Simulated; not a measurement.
Reactions of `[OH][Al]([SiH3])[Cl]`.

Isolated molecules relaxed with PBE0-D4/def2-TZVP; ΔE leaves out vibrations. CCSD(T)/CBS adds triple-zeta CCSD(T) − MP2 to the extrapolated MP2 energy (def2 sets, frozen cores). This one scheme is used for every species. Functionals use def2-TZVPP. Elements past krypton have def2 core potentials. For Br, Ga, Sn outer-core shells are correlated without core-valence functions, which leaves a few kJ/mol of doubt a bond. Scalar relativity is left out up to krypton. One conformer a species, not always the lowest.

```
                                                                                     reaction  HF/CBS(def2) (kJ/mol)  PBE0-D4 (kJ/mol)  CCSD(T)/CBS(def2) (kJ/mol)
    `[OH][Al]([SiH3])[Cl]` + `[CH3][AlH][CH]=O` → `O=[CH][Al]([OH])[SiH3]` + `[CH3][AlH][Cl]`                      0                -2                          -2
                         `[OH][Al]([SiH3])[Cl]` + `CB(C)N` → `CB(C)N[SiH3]` + `[OH][AlH][Cl]`                    -42               -15                         -30
          `[OH][Al]([SiH3])[Cl]` + `[CH3][GaH][F]` → `[OH][Al]([F])[SiH3]` + `[CH3][GaH][Cl]`                    -54               -49                         -53
                             `[OH][Al]([SiH3])[Cl]` + `CNCS` → `[OH][AlH][Cl]` + `CNCS[SiH3]`                    -56               -52                         -57
                                        `[OH][Al]([SiH3])[Cl]` + H₂ → `[OH][AlH][SiH3]` + HCl                    147               154                         157
               `[OH][Al]([SiH3])[Cl]` + `FC1C[SiH2]1` → `[F][Al]([SiH3])[Cl]` + `OC1C[SiH2]1`                    -46               -45                         -49
               `[OH][Al]([SiH3])[Cl]` + `N=[CH][AlH2]` → `[SiH3][AlH][Cl]` + `N=[C](O)[AlH2]`                    142               123                         142
`[OH][Al]([SiH3])[Cl]` + `[F][SnH]([Cl])[Br]` → `[OH][Al]([Cl])[Br]` + `[F][SnH]([SiH3])[Cl]`                    -79               -75                         -79
                               `[OH][Al]([SiH3])[Cl]` + `CBS` → `CBS[SiH3]` + `[OH][AlH][Cl]`                    -46               -32                         -41
                                `[OH][Al]([SiH3])[Cl]` + CH₃SH → `C[S][Al]([OH])[SiH3]` + HCl                     81                57                          59
```

Largest T1 diagnostic: 0.016, for `O=[CH][Al]([OH])[SiH3]`.

Wall times of runs on species here (2 to 15 atoms): PBE0-D4/def2-TZVPP single point (28 runs), 0.05 to 6 s each; PBE0-D4/def2-TZVP relaxation (28 runs), 0.15 to 73 s each; CCSD(T)/def2-TZVPP single point (28 runs), 0.1 s to 10 min each; PBE0-D4/def2-TZVP vibrational analysis (26 runs), 0.15 s to 4.8 min each. They ran on 2 to 4 threads of various AMD EPYC, Arm Neoverse and Intel Xeon processors (where recorded). Some hosts were shared with other jobs. The program was a development build.
